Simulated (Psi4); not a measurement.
CHN, triplet, at a GFN2-xTB geometry (a higher spin typed on purpose: for a closed-shell molecule this is an excited state).

Input for Psi4:
```
memory 2 GB

molecule {
0 3
C    -0.45270886    0.35757152   -0.08821317
N     0.58114433   -0.25990983    0.07503626
H    -1.35175721   -0.32606026    0.00402514
}

set {
  basis 6-31g*
  reference uks
  scf_type pk
  puream true
  d_convergence 1e-8
  dft_radial_points 99
  dft_spherical_points 590
}

energy('wb97m-v')
print_variables()
```

**Question.** What nuclear repulsion energy does WB97M-V/6-31G* (Psi4 1.11) give?

**Answer.** 23.0049 Eh

**Question.** Give the <S^2> at the level WB97M-V/6-31G*.

**Answer.** 2.002

**Question.** What is the computed total energy (WB97M-V/6-31G*)?

**Answer.** -93.2031 Eh

**Question.** Predict the number of basis functions from WB97M-V/6-31G*.

**Answer.** 30

**Question.** What dipole moment does WB97M-V/6-31G* give?

**Answer.** 1.48 D

These values belong to the state on which the SCF converged, which isn't shown to be the lowest.
